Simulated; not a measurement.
Consider the formal exchange of groups at a Ge–C bond: `O=[C](O)[GeH3]` + `C#CCC` → `C#CC[CH2][GeH3]` + `O=CO`.

Computed with an electronic-structure code on PBE0-D4/def2-TZVP structures; ΔE is electronic, products minus reactants. CBS: MP2 limit from def2 TZ/QZ plus the TZ coupled-cluster correction, frozen cores. This one scheme is used for every species. DFT in def2-TZVPP. B3LYP here is the variant with VWN-RPA as its local correlation; programs differ in this. For Ge outer-core shells are correlated without core-valence functions, which leaves a few kJ/mol of doubt a bond. Scalar relativity is left out up to krypton. Each species was taken in one conformer, which may not be the lowest.

Problem. Is it downhill or uphill in electronic energy at CCSD(T)/CBS, and by how much? (Best estimate.)

Solution. The calculation gave: Nearly level: ΔE = -2.8 kJ/mol.

Problem. What do these levels give: PBE-D4, PBE0-D4, ωB97X-V, ωB97M-V, r2SCAN, PBE0, B3LYP, CCSD/def2-TZVPP, MP2/def2-QZVPP, SCS-MP2/def2-QZVPP, HF/CBS(def2), CCSD/CBS(def2)? (An estimate is asked.)

Solution. Computed: PBE-D4 4.5, PBE0-D4 0.5, ωB97X-V 1.8, ωB97M-V 1.8, r2SCAN 4.6, PBE0 2.2, B3LYP 7.0, CCSD/def2-TZVPP -3.1, MP2/def2-QZVPP -5.5, SCS-MP2/def2-QZVPP -3.6, HF/CBS(def2) 0.5, CCSD/CBS(def2) -3.4 kJ/mol.

Largest T1 diagnostic among the species: 0.016.

From PBE to PBE0 (25 % exact exchange), in def2-TZVPP and without D4, ΔE moves by −4.1 kJ/mol.

Wall times of runs on species here (5 to 13 atoms): PBE0-D4/def2-TZVPP single point (4 runs), 1.4 to 3.3 s each on 2 to 4 threads, plus one NVIDIA H100 GPU for one of the runs; CCSD(T)/def2-QZVPP single point, 8 min on 2 threads. They ran on various AMD EPYC and Arm Neoverse processors. The hosts and some GPUs were shared, so the times are rough. The program was a development build.
